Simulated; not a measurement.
Energy profile

The step: CH₅FGe ([CH3][GeH2][F]) + H₂O → CH₆GeO ([CH3][GeH2][OH]) + HF; bonds formed: Ge1–O7, F2–H6; bonds broken: Ge1–F2, H6–O7 (atoms numbered as in the saddle structure below).

Ge1  (-0.651, 0.051, -0.175)
F2  (0.405, -1.742, -0.156)
H3  (-1.883, -0.867, -0.196)
H4  (-1.125, 1.363, -0.885)
C5  (0.201, 0.559, 1.483)
H6  (0.848, -1.086, -1.230)
O7  (0.729, -0.122, -1.658)
H8  (-0.393, 1.324, 1.986)
H9  (0.324, -0.312, 2.122)
H10  (1.183, 0.977, 1.256)
H11  (0.363, -0.146, -2.547)
(Å)

Electronic energies by CCSD(T) at an estimated basis limit (MP2 extrapolated from triple and quadruple zeta, plus CCSD(T) − MP2 in triple zeta), on PBE0-D4/def2-TZVP structures; CH7FGeO, singlet; no counterpoise correction. Basis: def2-TZVPP and def2-QZVPP; cores frozen in the correlated methods. Filled d shells of the heavier atoms are correlated. The def2 sets are not built for correlating such inner shells, so the correlated values are less sure here. Extrapolation: Hartree–Fock as exp(−7.88 √X), correlation as X^−2.97.

Problem. Give the profile in kJ/mol, counted from the separated reactants. (To be estimated.)

Solution. The calculation gives:
```tsv
point	kJ/mol
separated: CH5FGe (linked as [CH3][GeH2][F]; Ge1, F2, H3, H4, C5, H8, H9, H10; singlet) + H2O (H6, O7, H11; singlet)	0.0
start structure	-23.9
saddle	91.1
end structure	-10.4
```

No T1 diagnostic of these runs exceeds 0.012.

The step is the kind of ligand exchange by which a precursor binds to a hydroxyl group, or is hydrolysed, in atomic layer deposition of oxides.

For scale, one of the runs: CCSD(T)/def2-TZVPP, 239 basis functions, launched by `dft run in.yaml --threads 8 --pin off --events-out ev --progress --plain --max-ram 19148MiB`. The run took 22 s on 8 CPU threads of an Intel Xeon 6975P-C (shared host), with 5.2 GiB of host memory at its peak.
